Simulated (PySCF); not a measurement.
## Cn⁹⁴⁺ (copernicium, charge +94): Hartree-Fock from Schrödinger to Dirac-Coulomb-Breit

Occupied: 1s1/2, 2s1/2, 2p1/2, 2p3/2, 3s1/2, 3p1/2, 3p3/2. Hartree-Fock calculated with PySCF 2.14 in an uncontracted even-tempered set (16 s from 20 bohr⁻², ratio 2.7; 14 p from 24 bohr⁻², ratio 2.7), Gaussian nucleus throughout. NR is non-relativistic, sf-X2C the spin-free one-electron X2C Hamiltonian, X2C adds the bare one-electron spin-orbit term, X2C-SNSO screens it by Boettger's factors, DC is four-component Dirac-Coulomb, and the Gaunt and Breit terms are added at first order (total energies over the DC spinors, levels after relaxing the spinors in that mean field). QED terms are absent. Levels marked empty are virtual spinors of this ion; the basis has s and p functions only, so 3d, which can lie below the n = 4 levels, is absent.

```tsv
level (eV)	NR	sf-X2C	X2C	X2C-SNSO
1s1/2	-161094.4	-201885.3	-201581.3	-201595.0
2s1/2	-36437.8	-48652.7	-48561.2	-48565.1
2p1/2	-35782.5	-39059.5	-47806.7	-47555.2
2p3/2	-35782.5	-39059.5	-36579.2	-36619.2
3s1/2	-15148.4	-18907.7	-18881.3	-18882.5
3p1/2	-14863.5	-16190.9	-18532.7	-18468.2
3p3/2	-14863.5	-16190.9	-15489.6	-15501.0
4s1/2 (empty)	-8090.5	-9567.6	-9560.4	-9560.7
4p1/2 (empty)	-7965.1	-8554.4	-9446.9	-9422.4
4p3/2 (empty)	-7965.1	-8554.4	-8288.1	-8292.4
```

Question: Where do the four-component calculations put these levels?

Answer: 1s1/2: DC -202049.7, DC+Gaunt -200972.4, DC+Breit -201044.2; 2s1/2: DC -48656.0, DC+Gaunt -48508.3, DC+Breit -48522.5; 2p1/2: DC -47665.7, DC+Gaunt -47430.1, DC+Breit -47446.3; 2p3/2: DC -36667.0, DC+Gaunt -36546.1, DC+Breit -36563.5; 3s1/2: DC -18905.2, DC+Gaunt -18866.9, DC+Breit -18871.8; 3p1/2: DC -18498.0, DC+Gaunt -18439.4, DC+Breit -18444.9; 3p3/2: DC -15512.8, DC+Gaunt -15481.1, DC+Breit -15486.9; 4s1/2 (empty): DC -9568.8, DC+Gaunt -9553.8, DC+Breit -9556.0; 4p1/2 (empty): DC -9433.9, DC+Gaunt -9411.4, DC+Breit -9413.9; 4p3/2 (empty): DC -8296.4, DC+Gaunt -8284.5, DC+Breit -8287.0 (eV).

```csv
Hamiltonian,E (hartree),E − E(DC) (hartree),CPU seconds
NR,-28696.5326,6035.3691,0.33
sf-X2C,-34342.4293,389.4724,0.25
X2C,-34707.5597,24.3420,0.25
X2C-SNSO,-34691.1239,40.7778,0.25
DC,-34731.9017,0.0000,11
DC+Gaunt,-34659.6174,72.2843,18
DC+Breit,-34665.9589,65.9428,50
```

Weight of the small component: 1s1/2 0.206, 2s1/2 0.0514, 2p1/2 0.0519, 2p3/2 0.0395, 3s1/2 0.0197, 3p1/2 0.0196, 3p3/2 0.0162, 4s1/2 0.00972, 4p1/2 0.00982, 4p3/2 0.00806.

The whole ladder took 83 s of wall time on 1 thread of Neoverse-V1 (shared host), launched as `OMP_NUM_THREADS=1 python relrun3.py TASK.json OUT` (a driver that calls PySCF for each Hamiltonian).
